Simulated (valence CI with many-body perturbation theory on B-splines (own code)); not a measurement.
Results of a calculation; reference values are marked as such.
## Th LXXXVI: what the settings do

Level of theory: valence CI with perturbative core correlation (CI+MBPT): three valence electrons over a frozen Dirac-Fock core [He], a basis of 6 s, 6 p, 5 d, 3 f, 1 g functions for each j, with the one-electron correlation potential Σ1, the two-electron term Σ2, the three-electron term Σ3, Breit, model QED; selected CI, second order for the rest, scaled by the run's own slope (own B-spline code, finite nucleus).

No measured spectrum was set against this ion. As an estimate, large intervals hold to a few tenths of a per cent, small ones and those within an open d or f shell to about a per cent.

The reference run has the lowest level (2s^2 2p1/2) J=1/2 and an ionisation energy of 29961.2 eV. Its largest variational space holds 3193 state functions.

Levels are named by their leading jj configuration (3d3/2^4 stands for four electrons in 3d with j = 3/2), which in mixed levels can hold well under half, so a name can repeat and another be missing. Letters in brackets count levels of one name in rising energy.

| Level | Reference (eV) | Shift (cm⁻¹) |
| --- | --- | --- |
| (2s 2p1/2^2) J=1/2 | 388.3 | +55 |
| (2s^2 2p3/2) J=3/2 | 3670.5 | -61 |
| (2s 2p1/2 2p3/2) J=3/2 [a] | 3946.5 | -7.4 |
| (2s 2p1/2 2p3/2) J=5/2 | 3989.7 | -7.3 |
| (2s 2p1/2 2p3/2) J=1/2 | 4090.7 | -7.4 |
| (2s 2p1/2 2p3/2) J=3/2 [b] | 4090.8 | -7.4 |
| (2p1/2^2 2p3/2) J=3/2 | 4487.9 | +46 |
| (2s 2p3/2^2) J=5/2 | 7635.3 | -70 |
| (2s 2p3/2^2) J=1/2 | 7779.9 | -70 |
| (2s 2p3/2^2) J=3/2 | 7780.5 | -70 |
| (2p1/2 2p3/2^2) J=3/2 | 8090.7 | -15 |
| (2p1/2 2p3/2^2) J=5/2 | 8111.7 | -15 |

The ionisation energy moves by -0.015 eV.

Q: Which of these changes was made?
A. shift of the energy in Σ1 (hartree) 0 → -129.067
B. averaging of valence orbitals over low configurations on → off; orbitals per symmetry with explicit Σ2 and valence Breit (the others get mean screening factors) 5 → 3
C. box radius (bohr) 0.6787 → 1.42

A: A. shift of the energy in Σ1 (hartree) 0 → -129.067.

Time and hardware: 4 timed runs behind this needed 6 to 8.2 s of wall time each, on one thread of Arm Neoverse V1. The hosts were shared, so the times are rough.
